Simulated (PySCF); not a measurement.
Deuteron quadrupole couplings in `C[P-]c1ccccn1`

Compound: C6H7NP (charge -1).
Z-matrix (Å and degrees, GFN2-xTB geometry), rows numbered from 1:
```
C 
P   1  1.8627
C   2  1.7462  1   98.62
C   3  1.4220  2  119.13  1  -180.00
C   4  1.3635  3  120.16  2   179.91
C   5  1.4041  4  119.01  3     0.03
C   6  1.3827  5  116.97  4     0.03
N   7  1.3163  6  125.48  5    -0.07
H   1  1.0906  2  108.39  3  -179.93
H   1  1.0885  2  109.88  3   -59.96
H   1  1.0885  2  109.92  3    60.10
H   4  1.0827  3  117.89  2    -0.05
H   5  1.0873  4  120.93  3  -179.97
H   6  1.0830  5  121.50  4  -179.99
H   7  1.0914  6  119.85  5   179.97
```

Level: PBE0/pcSseg-1 (PySCF, non-relativistic); Q(2H) = 0.00286 b; rigid geometry, the same for H and D, with no vibrational averaging.

Question: Rank these positions by the coupling χzz of a deuteron there, largest first.
A. H15 (aromatic hydrogen)
B. H13 (aromatic hydrogen)
C. H14 (aromatic hydrogen)

Answer: C (226 kHz), B (217 kHz), A (210 kHz).

Q: Tabulate Vzz, the asymmetry η and χzz = 234.96 MHz × Q × Vzz for every hydrogen position.

A: 
| atom | bonded to | bond length (Å) | Vzz (au) | η | χzz (kHz) |
| --- | --- | --- | --- | --- | --- |
| H9 | C1 | 1.091 | 0.3228 | 0.01 | 217 |
| H10 | C1 | 1.088 | 0.3239 | 0.01 | 218 |
| H11 | C1 | 1.089 | 0.3239 | 0.01 | 218 |
| H12 | C4 | 1.083 | 0.3282 | 0.07 | 221 |
| H13 | C5 | 1.087 | 0.3234 | 0.05 | 217 |
| H14 | C6 | 1.083 | 0.3358 | 0.10 | 226 |
| H15 | C7 | 1.091 | 0.3130 | 0.05 | 210 |

Q: How does χzz go with the bond length over the 7 C–H bonds?

A: A straight-line fit has a slope of -11.5 kHz for each 0.01 Å, with a correlation coefficient of -0.86, over lengths from 1.083 to 1.091 Å. The longer bonds have the smaller couplings here.

Q: A static deuteron (I = 1) shows a doublet split by (3/2)χ, (3/4)χ(1 + η) and (3/4)χ(1 − η) with the field along z, y and x of the gradient. What are these for H10?

A: With |χ| = 217.7 kHz and η = 0.008: 327, 165 and 162 kHz, to first order and without motion.

The structure is a single GFN2-xTB conformer in the gas phase; no vibrational or solvent corrections. The pcSseg-1 basis has no diffuse functions, a weakness for an anion. The HOMO energy is positive at this level (+0.38 eV), so the outermost electrons may be held by the finite basis alone. GFN2-xTB bond lengths can be off by several hundredths of an ångström, more for odd bonds, and the gradients follow them. The basis is small and wasn't made for field gradients, so the couplings can be 20 % off.

The run behind these numbers computed NMR shieldings as well. On an x86-64 server with one thread, no GPU, shared host, this took 54 s wall.
